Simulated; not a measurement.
Reaction (redistribution): `C[SiH](F)CS` + `F[SiH2][GeH3]` → `C[SiH](F)[SiH2]F` + `S[CH2][GeH3]`

Calculated with an electronic-structure code (gas phase, PBE0-D4/def2-TZVP geometries, no zero-point term in ΔE). CCSD(T)/CBS adds triple-zeta CCSD(T) − MP2 to the extrapolated MP2 energy (def2 sets, frozen cores). Functionals use def2-TZVPP. For Ge outer-core shells are correlated without core-valence functions, which leaves a few kJ/mol of doubt a bond. Scalar relativity is left out up to krypton. Each species was taken in one conformer, which may not be the lowest.

| level | ΔE (eV) |
| --- | --- |
| r2SCAN-D4 | 0.56 |
| ωB97M-V | 0.58 |
| B2PLYP | 0.51 |
| r2SCAN | 0.56 |
| MP2/def2-TZVPP | 0.51 |
| HF/def2-QZVPP | 0.49 |
| SCS-MP2/def2-QZVPP | 0.49 |
| HF/CBS(def2) | 0.49 |

(1) What does CCSD(T)/CBS give? (Best estimate.)

Largest T1 diagnostic among the species: 0.012.

## Answers

(1) The calculation gave: +0.51 eV. The listed levels differ from it by 0.05, 0.07, 0.00, 0.05, 0.00, -0.02, -0.02, -0.02 eV.

CCSD(T)/CBS has its own doubt, a few kJ/mol and more with outer-core shells, so smaller differences from it don't rank the levels.

Wall-clock times of runs on species here (8 to 12 atoms): PBE0-D4/def2-TZVPP single point (4 runs), 2.1 to 4.4 s each; CCSD(T)/def2-TZVPP single point (4 runs), 46 s to 4.2 min each. They ran on 2 to 4 threads of Arm Neoverse V1 (where recorded). Some hosts were shared, so the times are rough. The program was a development build.
